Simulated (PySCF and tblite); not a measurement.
The numbers below are computed, except where a source is named.
System: C₈H₅NO, numbered as in [N:1]#[C:2][c:3]1[cH:4][cH:5][c:6]([CH:7]=[O:8])[cH:9][cH:10]1.

For the rotation about the C6–C7 bond (torsion C5–C6–C7–O8 from 0° to 180°, rising): electronic barrier 9.21 kcal/mol, zero-point change -0.40 kcal/mol, thermal and entropy terms at 350 K a further 0.45 kcal/mol (symmetry numbers apart). The minimum is Cs, the saddle Cs. The path came from a restrained scan, a climbing-image band and a saddle search at GFN2-xTB; energies are PBE0/pcSseg-1 + D3(BJ)//GFN2-xTB, thermal terms GFN2-xTB. Rates follow Eyring's equation with the number of equivalent paths and no tunnelling. Programs: tblite and PySCF.

(1) How many equivalent paths lead out of the minimum?

(2) Work out the rate at 350 K.

Answers

(1) 2: the symmetry number of the minimum is 1, that of the saddle displaced along its mode 1, and the displaced saddle is chiral while the minimum is not, which doubles the count.

(2) ΔG‡ = 9.26 kcal/mol; k_B T/h = 7.3×10¹² s⁻¹; exp(−ΔG‡/RT) = 1.7×10⁻⁶; times 2 gives k = 2.4×10⁷ s⁻¹. Wigner's tunnelling factor for the 130i cm⁻¹ mode would be 1.01.

Timing: the run behind this (15 atoms in its input) took 2 min on one thread of Arm Neoverse N1, with a peak memory of 1 GiB. The host was shared with other jobs, which can slow a run.
